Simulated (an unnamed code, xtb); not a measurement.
Ranking isomers of C4H6O3S

7 gas-phase structures of C4H6O3S, from a drawn sample of its isomers (lower ones may exist). Each was relaxed with GFN2-xTB; where two conformers were screened, the lower at r2SCAN-D4/def2-SVP is listed:

A. `C=C1OCCS1(=O)=O`, a singlet
B. `O=S(=O)(O)[C@@H]1C=CC1`, a singlet
C. `C=C1CCS(=O)(=O)O1`, a singlet
D. `O=C[C@@H]1OCOCS1`, a singlet
E. `O=C(O)[C@@H]1CC[S@@]1=O`, a singlet
F. `C[C@@H]1OC(=O)C[S@]1=O`, a singlet
G. `O=CC1OCSCO1`, a singlet

Estimate their order in r2SCAN-D4/def2-SVP energy at these geometries, lowest first.

Calculated order at r2SCAN-D4/def2-SVP: F (0.0), E (0.2), D (1.0), G (3.9), C (30.1), A (42.5), B (51.0) kcal/mol. Less than 1 kcal/mol parts F and E; E and D, so the order within those pairs means little.

Energies above the lowest of each column, in kcal/mol; the last columns are at PBE-D3(BJ)/def2-SVP geometries and were run for some of them only (a dash: not run or not comparable):

```json
{"structure": "F", "GFN2-xTB": "0.0", "HF/STO-3G": "93.3", "r2SCAN-D4/def2-SVP": "0.0", "PBE-D3(BJ)/def2-SVP": "0.4", "CCSD(T)/def2-SVP + ΔMP2/def2-TZVPP": "0.0"}
{"structure": "E", "GFN2-xTB": "5.6", "HF/STO-3G": "109.5", "r2SCAN-D4/def2-SVP": "0.2", "PBE-D3(BJ)/def2-SVP": "0.0", "CCSD(T)/def2-SVP + ΔMP2/def2-TZVPP": "0.5"}
{"structure": "D", "GFN2-xTB": "16.2", "HF/STO-3G": "9.4", "r2SCAN-D4/def2-SVP": "1.0", "PBE-D3(BJ)/def2-SVP": "3.8", "CCSD(T)/def2-SVP + ΔMP2/def2-TZVPP": "11.2"}
{"structure": "G", "GFN2-xTB": "20.4", "HF/STO-3G": "0.0", "r2SCAN-D4/def2-SVP": "3.9", "PBE-D3(BJ)/def2-SVP": "8.3", "CCSD(T)/def2-SVP + ΔMP2/def2-TZVPP": "11.8"}
{"structure": "C", "GFN2-xTB": "0.6", "HF/STO-3G": "259.6", "r2SCAN-D4/def2-SVP": "30.1", "PBE-D3(BJ)/def2-SVP": "–", "CCSD(T)/def2-SVP + ΔMP2/def2-TZVPP": "–"}
{"structure": "A", "GFN2-xTB": "27.1", "HF/STO-3G": "258.6", "r2SCAN-D4/def2-SVP": "42.5", "PBE-D3(BJ)/def2-SVP": "–", "CCSD(T)/def2-SVP + ΔMP2/def2-TZVPP": "–"}
{"structure": "B", "GFN2-xTB": "28.8", "HF/STO-3G": "301.5", "r2SCAN-D4/def2-SVP": "51.0", "PBE-D3(BJ)/def2-SVP": "–", "CCSD(T)/def2-SVP + ΔMP2/def2-TZVPP": "–"}
```

CCSD(T)/def2-SVP + ΔMP2/def2-TZVPP puts F lowest of those it was run on, with E within 1 kcal/mol; HF/STO-3G picks G. Flexible structures stand in one conformer each, not always the lowest. Frequencies (GFN2-xTB) were run for D, E, F, G alone. The ΔMP2 step shifts differences by up to 16.9 kcal/mol, which makes them less sure. ΔMP2 is the change of the MP2 energy from the smaller to the larger basis.

Over these structures GFN2-xTB departs from r2SCAN-D4/def2-SVP by 15.5 kcal/mol on average once a common shift is removed. The r2SCAN-D4/def2-SVP energy: about 2.4 s on a shared host (unnamed code).

Hardware for the timed runs behind this: 4 threads of Arm Neoverse V1. The machines were shared, and the unnamed code was a development build.
